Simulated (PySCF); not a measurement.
A series of related molecules.

All values: CAM-B3LYP/def2-SVPD (PySCF) at PBE0-D3(BJ)/def2-SVP geometries, gas phase, one conformer each. Core orbitals are frozen in the response; Δα² is half the sum of the squared differences of the principal polarisabilities.

(1) Rank by HOMO energy, highest first.
A. `C=CC(Cl)(Cl)Cl`
B. `C=CCOC`
C. `C=CCC(F)(F)F`
D. `C1CCC1C=C`
E. `C=COC(F)(F)F`
F. `C=CN(C)C`

(2) Rank by dipole moment, highest first.
A. `C=CC(Cl)(Cl)Cl`
B. `[CH2:1]=[CH:2][O:3][CH:4]([F:5])[F:6]` with C1–C2–O3–C4 16°, C2–O3–C4–F5 166°
C. `[CH2:1]=[CH:2][CH2:3][O:4][CH3:5]` with C1–C2–C3–O4 -132°, C2–C3–O4–C5 -178°
D. `[CH2:1]=[CH:2][N:3]1[CH2:4][CH2:5][CH2:6][CH2:7]1` with C1–C2–N3–C4 1°, C2–N3–C4–C5 172°, N3–C4–C5–C6 29°, C4–C5–C6–C7 -38°, C5–C6–C7–N3 32°
E. `[CH2:1]=[CH:2][CH:3]1[CH2:4][CH2:5][CH2:6]1` with C1–C2–C3–C4 -128°, C2–C3–C4–C5 -142°, C3–C4–C5–C6 20°, C4–C5–C6–C3 -20°, C2–C3–C6–C5 142°
F. `C=CN(C)C`

(3) Rank by vertical ionisation energy (ΔSCF), highest first.
A. `C=CB(F)F`
B. `C=CCC(F)(F)F`
C. `FC(F)C=C`
D. `C=CC(F)=C(F)F`
E. `C=COC(F)F`
F. `C=CCOC`

## Answers

(1) F (-6.89 eV), D (-8.59 eV), B (-8.82 eV), E (-9.22 eV), C (-9.43 eV), A (-9.70 eV).

(2) B (2.39 D), D (2.19 D), A (1.93 D), F (1.63 D), C (1.28 D), E (0.36 D).

(3) A (11.15 eV), C (10.92 eV), B (10.45 eV), E (10.09 eV), F (9.69 eV), D (9.16 eV).

All values together:

```csv
SMILES,formula,μ (D),HOMO (eV),LUMO (eV),α (Å³),Δα (Å³),electrons,α per electron (Å³),ΔSCF removal energy (eV)
C=CN(C)C,C4H9N,1.63,-6.89,1.29,9.28,4.11,40,0.232,7.64
C=CC(Cl)(Cl)Cl,C3H3Cl3,1.93,-9.70,-0.06,11.70,2.46,72,0.162,10.55
C=CC(F)=C(F)F,C4H3F3,1.56,-8.23,-0.08,8.33,7.19,54,0.154,9.16
C=COC(F)(F)F,C3H3F3O,1.89,-9.22,1.00,6.53,2.37,56,0.117,10.30
C=CCC(F)(F)F,C4H5F3,2.34,-9.43,0.84,7.76,3.01,56,0.139,10.45
C=CS(=O)(=O)C(F)(F)F,C3H3F3O2S,4.46,-10.61,-0.94,9.79,2.99,80,0.122,11.46
C=COC(F)F,C3H4F2O,2.39,-9.03,1.10,6.54,2.43,48,0.136,10.09
C=CN1CCCC1,C6H11N,2.19,-6.61,1.27,12.17,5.39,54,0.225,7.26
C=CC(F)F,C3H4F2,2.23,-9.79,0.53,5.90,2.43,40,0.147,10.92
C=CB(F)F,C2H3BF2,2.11,-10.00,-0.45,5.76,3.03,38,0.152,11.15
C=CCOC,C4H8O,1.28,-8.82,1.21,8.45,3.83,40,0.211,9.69
C=CC1CCC1,C6H10,0.36,-8.59,1.30,10.70,4.21,46,0.233,9.41
```

Conformers: `[CH2:1]=[CH:2][C:3]([F:4])=[C:5]([F:6])[F:7]` with C1–C2–C3–F4 0°; `[CH2:1]=[CH:2][O:3][C:4]([F:5])([F:6])[F:7]` with C1–C2–O3–C4 0°; `[CH2:1]=[CH:2][CH2:3][C:4]([F:5])([F:6])[F:7]` with C1–C2–C3–C4 128°; `[CH2:1]=[CH:2][S:3](=[O:4])(=[O:5])[C:6]([F:7])([F:8])[F:9]` with C1–C2–S3–O4 143°; `[CH2:1]=[CH:2][O:3][CH:4]([F:5])[F:6]` with C1–C2–O3–C4 16°, C2–O3–C4–F5 166°; `[CH2:1]=[CH:2][N:3]1[CH2:4][CH2:5][CH2:6][CH2:7]1` with C1–C2–N3–C4 1°, C2–N3–C4–C5 172°, N3–C4–C5–C6 29°, C4–C5–C6–C7 -38°, C5–C6–C7–N3 32°; `[CH2:1]=[CH:2][CH:3]([F:4])[F:5]` with C1–C2–C3–F4 7°; `[CH2:1]=[CH:2][CH2:3][O:4][CH3:5]` with C1–C2–C3–O4 -132°, C2–C3–O4–C5 -178°; `[CH2:1]=[CH:2][CH:3]1[CH2:4][CH2:5][CH2:6]1` with C1–C2–C3–C4 -128°, C2–C3–C4–C5 -142°, C3–C4–C5–C6 20°, C4–C5–C6–C3 -20°, C2–C3–C6–C5 142°.

Task: By how much does the ΔSCF value exceed −ε(HOMO) over the species that have both?

Result: By 0.65 to 1.15 eV, 0.93 eV on average, over 12 species.

Timing: 12 timed runs behind this (TDDFT CAM-B3LYP/def2-SVPD; inputs of 8 to 18 atoms) took 25 s to 5.5 min of wall time each (median 54 s), on one thread of Arm Neoverse V1 or Arm Neoverse V2 (where recorded). Some hosts were shared with other jobs.
